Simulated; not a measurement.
## Reading a saddle point

A first-order saddle point of BSiH$_{5}$Cl$_{2}$O, closed shell, PBE0-D4/def2-TZVP, with one imaginary mode of 1371i cm⁻¹:

```xyz
10
angstrom
B -0.3461 -0.8543 0.1413
Si 1.0246 0.8765 -0.1162
Cl -0.4241 -1.6378 -1.4825
Cl 0.3841 -1.7840 1.4810
H -0.7963 0.4999 0.2505
O -1.7186 -0.2631 0.5347
H 0.6771 1.8512 -1.1879
H 1.3360 1.6044 1.1410
H 2.1838 0.0627 -0.5452
H -2.3207 -0.3557 -0.2167
```

Program: an electronic-structure code. Basis: def2-TZVPP and def2-QZVPP. Cores are frozen in the correlated methods. Extrapolation: Hartree–Fock as exp(−7.88 √X), correlation as X^−2.97.

(1) Which contacts change along the imaginary mode, and what lies on either side? (Judge from chemistry; the calculation decides.)

(2) Which side is lower, and how far does the saddle lie above each? (Judge from chemistry; the value comes from the calculation.)

No T1 diagnostic of these runs exceeds 0.012.

Answers

(1) By the calculation: The step is BSiH₃Cl₂ ([SiH3][B]([Cl])[Cl]) + H₂O → BHCl₂O ([OH][B]([Cl])[Cl]) + SiH₄, with the molecules in contact on both sides. Shortening one way: B1–O6, Si2–H5; lengthening the same way: B1–Si2, H5–O6.
```json
{"pair": "B1–O6", "one side (Å)": "1.67", "saddle (Å)": "1.55", "other side (Å)": "1.34"}
{"pair": "Si2–H5", "one side (Å)": "3.62", "saddle (Å)": "1.90", "other side (Å)": "1.49"}
{"pair": "B1–Si2", "one side (Å)": "2.02", "saddle (Å)": "2.22", "other side (Å)": "3.88"}
{"pair": "H5–O6", "one side (Å)": "0.97", "saddle (Å)": "1.23", "other side (Å)": "3.23"}
```

(2) The calculation gives: The side with B1–O6, Si2–H5 short is lower by 1.145 eV; the saddle lies 2.478 eV above it and 1.333 eV above the other (CCSD(T) at an estimated basis limit (MP2 extrapolated from triple and quadruple zeta, plus CCSD(T) − MP2 in triple zeta); electronic energies).

Labels in which every atom is bracketed show which atoms are joined, not bond orders.

For scale, one of the runs: CCSD(T)/def2-TZVPP, 258 basis functions, launched by `dft run in.yaml --threads 8 --pin off --events-out ev --progress --plain --max-ram 19148MiB`. Time: 75 s of wall clock on 8 CPU threads of an Intel Xeon Platinum 8175M; the host was shared. Peak host memory: 5.6 GiB.
